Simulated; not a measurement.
Geometry (Å), basis def2-TZVPD:
```xyz
4

C     -0.99068     0.19143    -0.16200
S      0.56573    -0.10932     0.09251
H     -1.32804     1.00501    -0.80207
H     -1.77963    -0.40450     0.29389
```

Output of a run of the program:

```
WARN dft: RAYON_NUM_THREADS=1 ignored (pool sized by the plan → 1); use --threads N
Functional definition: B2PLYP
integrals: 0.06 GiB planned
659 factors; integrals over basis functions are off by at most 9.8e-4 eV
mean field: 0.36 GiB planned
mean field evaluation 1: about -11896.8693 eV, gradient 9.3e0 eV
mean field evaluation 2: about -11896.9027 eV, gradient 9.4e0 eV
mean field evaluation 4: about -11897.3827 eV, gradient 1.7e0 eV
mean field evaluation 8: about -11897.4059 eV, gradient 1.2e-1 eV
mean field evaluation 16: about -11897.4063 eV, gradient 2.4e-4 eV
mean field -11897.40631176 eV, -437.2216176056 hartree, gradient 1.2e-6 eV, S^2 0.762268; 0 other end points of the search recorded, 0 dependent functions left out
6 core orbitals not correlated
reference -11897.40644548 eV, -437.2216225198 hartree; 7, 6 occupied and 88, 89 virtual orbitals, 659 factors
second order -11.33813406 eV of doubles, -0.00000000 eV of singles
Total energy: -11900.46774168 eV, -437.3341230800 hartree
```

### Question
Write an input that produces this run.

### Answer
One answer among several that fit: 
Input:
```yaml
crystal:
  periodic: [false, false, false]
  atoms:
    - {symbol: C, position_ang: [-0.99068060, 0.19143410, -0.16200049]}
    - {symbol: S, position_ang: [0.56573450, -0.10931967, 0.09251142]}
    - {symbol: H, position_ang: [-1.32804142, 1.00501434, -0.80207335]}
    - {symbol: H, position_ang: [-1.77962703, -0.40450423, 0.29389360]}
basis:
  gaussian:
    orbitals: def2-TZVPD
hamiltonian:
  xc: {name: B2PLYP}
total_charge: -1
magnetization: {spin_polarized: true, initial_magnetization: 1}
correlation: {electrons: outside_noble_gas}
```
